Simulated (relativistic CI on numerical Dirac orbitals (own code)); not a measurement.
Es⁵⁹⁺: sensitivity of the levels to the model

Base calculation: Dirac-Coulomb-Breit CI, KLI orbitals optimised for each configuration, model QED, unscaled Slater integrals.

Configurations in the expansion (outside the closed core [Ar] 3d10): 4s2 4p6 4d4, 4s2 4p6 4d3 4f, 4s2 4p5 4d5, 4s 4p6 4d5, 4s 4p6 4d4 4f, 4s2 4p6 4d3 5s, 4s2 4p6 4d3 5d, 4s2 4p6 4d3 5g, 4p6 4d6, 4p5 4d7, 4s2 4p6 4d2 5s2, 4s2 4p6 4d 4f 5s2, 4s 4p6 4d2 4f 5s2, 4s2 4p6 4d 5s2 5d. Double excitations out of closed p, d and f shells are left out; levels of such configurations are missing from the list, as are those of other unlisted configurations, and high levels can miss mixing partners.

Variants: (1) configuration mixing switched off; (2) one mean potential for all configurations. Shifts of the energy above 4s2 4p6 4d4 3P_0, in cm⁻¹, for the lowest level and the first level of each name with at least 55 % of one term (blank where a level changes its place among those of its configuration and J or its character, or is not in the variant):

```
           Level     Base   Δ(1)  Δ(2)
4s2 4p6 4d4 3P_0        0      0     0
4s2 4p6 4d4 5D_0  1317906    -73   +39
4s2 4p6 4d4 3H_5  1364175  -1048   +38
4s2 4p6 4d4 1I_6  1381862  -1418   +38
4s2 4p6 4d4 1S_0  1660904  +2642   +35
4s2 4p6 4d4 3G_5  2058464   -445   +57
4s2 4p6 4d4 3H_6  2062767  -1459   +57
4s2 4p6 4d4 3P_1  2178564  +2004   +54
4s2 4p6 4d4 1G_4  2184055   +661   +55
```

At this charge energies of transitions that change n are usually good to better than 1 %, and those within a shell (Δn = 0) to a few per cent.

Ionisation energy from the two ground configurations alone: base 3865.46 eV. The NIST ASD value (theoretical) is 3866 eV.

LS names give the leading component of a level, which can be under half, so a name can repeat, a term be missing and a line seem to break the LS rules.

Timing: 3 timed runs behind this took 1.1 to 1.5 s of wall time each, on one thread of Intel Xeon Platinum 8375C (Ice Lake). The hosts were shared, so the times are rough.
